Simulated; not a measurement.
A nudged elastic band was laid between two geometries of C2H8BN (12 atoms, charge 0, multiplicity 1).

These are results of RKS revPBE-D4/6-31G* in the program, not measurements.

```yaml
movable_images: 7
climbing_image: yes
spring: 5.0 eV/Å²
optimiser: quadratic models (default)
start_path: IDPP
force_threshold: 0.05 eV/Å
iteration_limit: 56
end_points: relaxed
```

Initial state:

```xyz
12
Properties=species:S:1:pos:R:3
B -0.116 1.592 0.021
N -0.009 0.194 0.005
C -0.583 -0.672 1.036
C 0.689 -0.551 -1.044
H 0.391 2.224 -0.875
H -0.713 2.119 0.930
H -1.315 -1.377 0.594
H -1.090 -0.059 1.794
H 0.206 -1.274 1.527
H 0.000 -1.253 -1.552
H 1.097 0.150 -1.786
H 1.520 -1.147 -0.616
```

Final state:

```xyz
12
Properties=species:S:1:pos:R:3
B 0.424 1.458 0.505
N 0.058 0.177 0.065
C -1.121 -0.539 0.554
C 0.816 -0.582 -0.930
H -0.265 2.007 1.331
H 1.416 1.969 0.043
H -1.814 -0.768 -0.279
H -1.646 0.078 1.297
H -0.831 -1.499 1.023
H 1.169 -1.543 -0.506
H 0.185 -0.816 -1.810
H 1.686 0.004 -1.259
```

Problem. What changes between the two ends?

Solution. No bond is made or broken. The dihedral H6–B1–N2–C4 goes from 180 to 0°. The two ends are copies of one structure, up to a mirror image or an exchange of like atoms.

Problem. Give the energies along the band, and the barrier.

Solution. The run converged. The highest image is number 4 of 0 to 8, 1.52 eV above the ends, which have the same energy within 2 meV. The profile has 2 maxima (images 2, 4) with wells between them (image 3): this band takes more than one step, which may be the mechanism or a detour left from its start path. Neighbouring images differ by up to 1.4 eV, so the band resolves the path poorly. A vibrational analysis at the climbing image gives one clearly imaginary mode, 563i cm⁻¹: a first-order saddle point.

```tsv
image	path coordinate (Å)	energy (eV)	dihedral H6–B1–N2–C4 (°)
0	0.00	0.00	180
1	1.91	0.13	178
2	3.82	0.16	177
3	5.73	0.14	-174
4	7.64	1.52	-120
5	8.38	1.19	-84
6	9.11	0.50	-46
7	9.85	0.08	-13
8	10.58	0.00	0
```

Problem. What is the geometry of the highest image?

Solution. 
```xyz
12
Properties=species:S:1:pos:R:3
B 0.256 1.435 0.365
N 0.260 -0.034 0.489
C -1.128 -0.530 0.485
C 1.011 -0.620 -0.635
H -0.238 1.963 -0.620
H 0.739 2.131 1.231
H -1.686 -0.301 -0.454
H -1.688 -0.100 1.334
H -1.116 -1.629 0.617
H 1.040 -1.719 -0.513
H 0.572 -0.394 -1.637
H 2.055 -0.257 -0.626
```

The run took 7 min on 1 thread of Arm Neoverse V2, with other jobs on the host, peak memory 0.14 GiB.
